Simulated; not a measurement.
Polarisabilities and homonuclear dispersion coefficients (atomic units). Level of theory: scalar-relativistic Kohn-Sham, exchange-only LDA, spin-unpolarised, spherical densities, finite nucleus; Fermi nuclear charge, rms radius of each element as measured or else 0.836 A^(1/3) + 0.57 fm (a radial shooting solver on a logarithmic mesh with Libxc functionals). Response by self-consistent Sternheimer equations with the Hartree and adiabatic exchange-only LDA kernel, the relativistic mass of each level held fixed and spin-orbit coupling left out. For heavy and open-shell atoms this level of theory can miss by tens of per cent. "Uncoupled" leaves out the induced potential. Quadrupole and octupole values are given only where no p, d or f shell is open.

species,configuration,alpha1 (bohr^3),"alpha1, uncoupled",alpha2 (bohr^5),alpha3 (bohr^7),C6,C8,recommended alpha1
Pu+,[Rn] 5f6 7s1,66.88,181.4,-,-,-,-,-
Sm2+,[Xe] 4f6,12.54,34.98,-,-,61.30,-,-
Lr3+,[Rn] 5f14,6.071,13.49,11.93,92.65,41.65,458.3,-
Pt,[Xe] 4f14 5d9 6s1,41.58,81.04,-,-,406.5,-,48 +/- 4
Se2+,[Ar] 3d10 4s2 4p2,9.464,15.20,-,-,44.81,-,-
Pd+,[Kr] 4d9,13.15,20.94,-,-,81.46,-,-
N,[He] 2s2 2p3,10.07,12.62,-,-,36.20,-,7.4 +/- 0.2
Md+,[Rn] 5f13 7s1,45.76,78.10,-,-,387.6,-,-

Recommended values: Schwerdtfeger and Nagle, table of static dipole polarisabilities (2023 update), measured or computed.

Beside tabulated values, note that spin-unpolarised runs miss the spin-polarisation part of the exchange energy of open shells.

Time and hardware: 8 timed runs behind this needed 0.28 to 2.1 s of wall time each (median 1.6 s), on one thread (processor not recorded).
